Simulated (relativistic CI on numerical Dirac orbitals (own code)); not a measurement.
# What each ingredient does to the levels of Pu⁶⁵⁺

Base calculation: Dirac-Coulomb-Breit CI, KLI orbitals optimised for each configuration, model QED (radiative potential, 1s self-energy scaled to tabulated hydrogen-like ionisation energies), unscaled Slater integrals.

Configuration list (outside the closed core [Ar]): 3d¹⁰4s, 3d¹⁰4p, 3d¹⁰4d, 3d¹⁰4f, 3d¹⁰5s, 3d¹⁰5p, 3d¹⁰5d, 3d¹⁰5f, 3d¹⁰5g, 3d⁹4p², 3d⁹4s², 3d¹⁰6s, 3d⁸4s4p², 3d⁹4p4d, 3d¹⁰6p, 3d¹⁰6d. Levels of other configurations are missing.

Variants: (1) valence Slater integrals scaled by 0.9; (2) QED terms removed; (3) non-relativistic limit. Shifts of the energy above 3d¹⁰4s ²S1/2, in eV, for the lowest level and the first level of each name with at least 55 % of one term (blank where a level changes its place among those of its configuration and J or its character, or is not in the variant):

| Level | Base | Δ(1) | Δ(2) | Δ(3) |
| --- | --- | --- | --- | --- |
| 3d¹⁰4s ²S1/2 | 0.00 | 0.00 | 0.00 | 0.00 |
| 3d¹⁰4p ²P°1/2 | 152.37 | -0.01 | +3.44 | -31.67 |
| 3d¹⁰4p ²P°3/2 | 515.45 | -0.01 | +3.32 | -394.75 |
| 3d¹⁰4d ²D3/2 | 734.60 | -0.01 | +4.16 | -410.50 |
| 3d¹⁰4d ²D5/2 | 808.43 | -0.01 | +4.00 | -484.32 |
| 3d¹⁰4f ²F°5/2 | 1037.24 | 0.00 | +4.17 | -483.58 |
| 3d¹⁰4f ²F°7/2 | 1059.47 | 0.00 | +4.09 | -505.81 |
| 3d¹⁰5s ²S1/2 | 1944.00 | -0.01 | +2.12 | -256.50 |
| 3d¹⁰5p ²P°1/2 | 2018.67 | +0.01 | +3.75 | -270.39 |
| 3d¹⁰5p ²P°3/2 | 2191.72 | +0.01 | +3.68 | -443.45 |
| 3d¹⁰5d ²D3/2 | 2297.67 | -0.01 | +4.09 | -450.41 |
| 3d¹⁰5d ²D5/2 | 2333.96 | -0.01 | +4.01 | -486.69 |
| 3d¹⁰5f ²F°5/2 | 2436.57 | -0.01 | +4.10 | -485.91 |
| 3d¹⁰5f ²F°7/2 | 2448.97 | -0.01 | +4.06 | -498.32 |

At this charge energies of transitions that change n are usually good to better than 1 %, and those within a shell (Δn = 0) to a few per cent.

Ionisation energy from one configuration of each of the two ions, the ground ones as tabulated or assumed: base 4894.23 eV; QED terms removed 4898.29 eV. The NIST ASD value (theoretical) is 4890 ± 30 eV.

LS names give the leading component of a level, which can be under half, so a name can repeat, a term be missing and a line seem to break the LS rules.

Run times: 4 timed runs behind this took 0.85 to 1.9 s of wall time each, on one thread (processor not recorded).
